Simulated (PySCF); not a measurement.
**Telling isomers of C$_{6}$H$_{7}$NO$_{2}$S apart by NMR**

- NMR shieldings at PBE0/pcSseg-1/GIAO
- geometry: PBE0-D3(BJ)/def2-SVP
- code: PySCF
- relativity neglected, averaged over atoms made equivalent by symmetry, fast rotation or ring inversion, no solvent model, single conformer

δ = σ(ref) − σ, references computed at the same level: ¹H (σref 31.27) and ¹³C (σref 184.41) vs TMS. Where no couplings were computed, multiplicities follow the n + 1 count of equivalent neighbours, and m marks all less simple cases (inequivalent or close neighbours, rings, F or P nearby). Shifts are as computed. Against solution values, carbons near 30 ppm lie about +2 ppm off and those near 130 ppm about +5 ppm. Of 1211 compounds with measured shifts, 218 miss one by over three times the rms of a fit or turn the order of signals round; such compounds aren't used in these exercises.

(1) Tabulate the signals of `CS(=O)(=O)c1ccncc1`, `CS(=O)(=O)c1ccccn1`, `CS(=O)(=O)c1cccnc1` and their relative energies.

(2) What is the quickest way to tell CS(=O)(=O)c1ccncc1 from CS(=O)(=O)c1ccccn1?

(3) What is the quickest way to tell CS(=O)(=O)c1ccncc1 from CS(=O)(=O)c1cccnc1?

(4) What is the quickest way to tell CS(=O)(=O)c1ccccn1 from CS(=O)(=O)c1cccnc1?

Results:

(1) 
```json
{"SMILES": "CS(=O)(=O)c1ccncc1", "carbon types": "1×C 4×CH 1×CH3", "δC": "157.0, 155.9, 125.9, 48.8", "δH": "9.06 (d, 2H), 7.76 (d, 2H), 2.63 (s, 3H)", "E rel. (kcal/mol)": "1.5"}
{"SMILES": "CS(=O)(=O)c1ccccn1", "carbon types": "1×C 4×CH 1×CH3", "δC": "167.1, 154.4, 143.8, 131.5, 126.2, 41.8", "δH": "8.72 (d, 1H), 8.32 (d, 1H), 8.02 (m, 1H), 7.41 (m, 1H), 3.09 (s, 3H)", "E rel. (kcal/mol)": "0.0"}
{"SMILES": "CS(=O)(=O)c1cccnc1", "carbon types": "1×C 4×CH 1×CH3", "δC": "159.8, 155.5, 143.3, 141.1, 128.1, 49.7", "δH": "9.23 (s, 1H), 8.99 (d, 1H), 8.26 (d, 1H), 7.41 (m, 1H), 2.65 (s, 3H)", "E rel. (kcal/mol)": "1.0"}
```

Energies are electronic energies at PBE0/pcSseg-1 on these geometries, without zero-point or thermal terms, each for the one conformer computed, which needn't be the lowest.

(2) Count the carbon signals: 4 against 6. The first has an aromatic carbon bearing sulfur (C) at 155.9 ppm, the second an aromatic CH at 143.8 ppm. Their most deshielded carbons lie at 157.0 and 167.1 ppm.

(3) Count the carbon signals: 4 against 6. The first has an aromatic carbon bearing sulfur (C) at 155.9 ppm, the second an aromatic CH at 141.1 ppm. Their most deshielded carbons lie at 157.0 and 159.8 ppm.

(4) Both give the same number of carbon signals, with the same numbers of each carbon type, so the positions decide. The first has an aromatic carbon bearing sulfur (C) at 167.1 ppm, the second an aromatic carbon bearing sulfur (C) at 143.3 ppm. Their most deshielded carbons lie at 167.1 and 159.8 ppm. In the proton spectra the most deshielded non-exchanging signals are 8.72 (d, 1H) and 9.23 (s, 1H).

Timing: 3 timed runs behind this (PBE0/pcSseg-1 NMR shielding; inputs of 17 atoms) needed 38 to 66 s of wall time each, on one thread (processor not recorded).
